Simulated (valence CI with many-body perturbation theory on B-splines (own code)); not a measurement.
# Questions on Sg⁴⁰⁺

Method: relativistic CI+MBPT: six valence electrons over a frozen Dirac-Fock core [Kr] 4d10 4f14, radial functions for each j: 9 s, 9 p, 8 d, 6 f, 3 g, 1 h, with the one-electron correlation potential Σ1 (screened to all orders), the two-electron term Σ2, the three-electron term Σ3, Breit, model QED; selected single and double excitations, second order for the rest, scaled by the run's own slope (own B-spline code, finite nucleus).

The last digits are not significant, and no measured levels were compared; by estimate large intervals hold to a few tenths of a per cent, small ones and those within an open d or f shell to about a per cent. The list stops below the first excitations out of the core. The start configuration was taken from a lighter ion of the sequence.

Levels are named by their leading jj configuration (3d3/2^4 stands for four electrons in 3d with j = 3/2), which in mixed levels can hold well under half, so a name can repeat and another be missing.

Rates and lifetimes use the calculated energies. Strong lines usually hold to 10 to 20 %, long lifetimes can be off by a factor of two.

**Question.** What is the ground level?

**Answer.** (5s^2 5p1/2^2 5p3/2^2) J=2, composition 68 % 5s²5p⁴ ³P + 32 % 5s²5p⁴ ¹D, g = 1.336.

**Question.** Name the longest-lived excited levels whose lifetime is computed, and their main decay.

**Answer.** (5s^2 5p1/2^2 5p3/2 5d3/2) J=0 at 1210500 cm⁻¹ lives 3.46 s, mostly by M2 to (5s^2 5p1/2^2 5p3/2^2) J=2; (5s^2 5p1/2^2 5p3/2^2) J=0 at 57271 cm⁻¹ lives 191 ms, mostly by E2 to (5s^2 5p1/2^2 5p3/2^2) J=2; (5s^2 5p1/2^2 5p3/2 5d5/2) J=4 at 1453700 cm⁻¹ lives 6.15 μs, mostly by M1 to (5s^2 5p1/2^2 5p3/2 5d3/2) J=3.

**Question.** What are the static dipole polarisabilities of the lowest levels?

**Answer.** (5s^2 5p1/2^2 5p3/2^2) J=2 0.0655; (5s^2 5p1/2^2 5p3/2^2) J=0 0.0655 bohr³, of which the core gives 0.0111.

**Question.** How well does LS coupling describe the low levels?

**Answer.** Among the lowest 16 levels the leading LS term, summed over configurations, holds 55 % on average. For single configurations the figures are 54 % in LS and 98 % in jj coupling. Terms mix most in the J = 3 level at 1219300 cm⁻¹, where the leading one holds 28 %.

**Question.** What is the ionisation energy?

**Answer.** 1540.1 eV.

The run behind this needed 7.7 min on one thread of Intel Xeon at 2.3 GHz. The host was shared, so the time is rough.
